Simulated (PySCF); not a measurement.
Method: PySCF, delta-SCF UKS SCAN, pcX-2 on the ionised atom, pcseg-1 elsewhere, spin-free X2C. Geometries: PBE0-D3(BJ)/def2-SVP; isolated species, one conformer each. Kα1 is taken as the energy difference of the 1s-hole and 2p3/2-hole states at the ground state's geometry. The 2p values add to the ΔSCF energy of one spin-free hole a correction within the shell (spin–orbit coupling, ligand field).

| site | Si 2p3/2 (eV) |
| --- | --- |
| Si5 in `[CH:1]#[C:2][C@@H:3]1[CH2:4][SiH2:5][O:6][SiH2:7]1` | 107.33 |
| Si3 in `[CH3:1][O:2][SiH2:3][NH:4][SiH2:5][C:6]#[N:7]` | 107.84 |
| Si5 in `[OH:1][SiH:2]1[CH:3]=[CH:4][SiH2:5][CH:6]=[CH:7]1` | 106.50 |
| Si3 in `[SiH3:1][O:2][SiH:3]1[CH:4]=[CH:5][CH:6]=[CH:7]1` | 107.07 |

Q: What are the Si 1s binding energies, and the Kα1 emission energies that follow?

A: 
```csv
site,bonded to,1s (eV),2p3/2 (eV),Kα1 = 1s − 2p3/2 (eV)
Si5 in `[OH:1][SiH:2]1[CH:3]=[CH:4][SiH2:5][CH:6]=[CH:7]1`,2 C and 2 H,1846.29,106.50,1739.79
Si3 in `[SiH3:1][O:2][SiH:3]1[CH:4]=[CH:5][CH:6]=[CH:7]1`,"O, 2 C and H",1847.03,107.07,1739.96
Si5 in `[CH:1]#[C:2][C@@H:3]1[CH2:4][SiH2:5][O:6][SiH2:7]1`,"O, C and 2 H",1847.23,107.33,1739.90
Si3 in `[CH3:1][O:2][SiH2:3][NH:4][SiH2:5][C:6]#[N:7]`,"O, N and 2 H",1847.86,107.84,1740.02
```

Ranges: 1s 1.57 eV, 2p3/2 1.34 eV, Kα1 0.23 eV. A straight-line fit of 1s on 2p3/2 has slope 1.16.

Cost: 4 timed runs behind this (inputs of 15 atoms) took 68 s to 2.9 min of wall time each, on one thread of Arm Neoverse N1 or Arm Neoverse V2 (where recorded). Some hosts were shared with other jobs, which can slow a run.
